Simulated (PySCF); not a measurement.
Cost against size for one kind of job: GIAO PBE0/pcSseg-1 NMR shielding, non-relativistic, gas phase (PySCF 2.14.0, density-fitted response routines); work: shieldings, ring-centre shieldings, charges and field gradients. Hardware: an Intel Xeon at 2.50 GHz with one thread (shared host). The host was shared with other jobs, so the times are rough. Peak memory is the resident size of the whole Python process, interpreter and libraries included.

```csv
species (SMILES),atoms,electrons,basis functions,SCF cycles,wall time,peak memory
O=C=C1CC(=O)[SiH2]O1,12,66,163,15,?,?
C#C[Si@@H]1OCC(=O)O1,12,66,163,15,?,?
O=COC1=C[SiH2]C1=O,12,66,163,15,69 s,0.73 GiB
F[C]1=C(OC(F)(F)F)[O][GeH2]1,12,104,204,13,1.7 min,1.0 GiB
[SiH3]NC[Si@@H]1B[SiH2][SiH2][SiH2]1,22,102,241,13,?,?
```

Problem. Estimate the withheld figures.

Solution. `O=C=C1CC(=O)[SiH2]O1`: 68 s, 0.73 GiB; `C#C[Si@@H]1OCC(=O)O1`: 63 s, 0.73 GiB; `[SiH3]NC[Si@@H]1B[SiH2][SiH2][SiH2]1`: 3.3 min, 1.1 GiB.

Problem. Which species took longest, and how many times the shortest run?

Solution. `[SiH3]NC[Si@@H]1B[SiH2][SiH2][SiH2]1`, at 3.3 min: about 3.1 times the shortest (63 s).
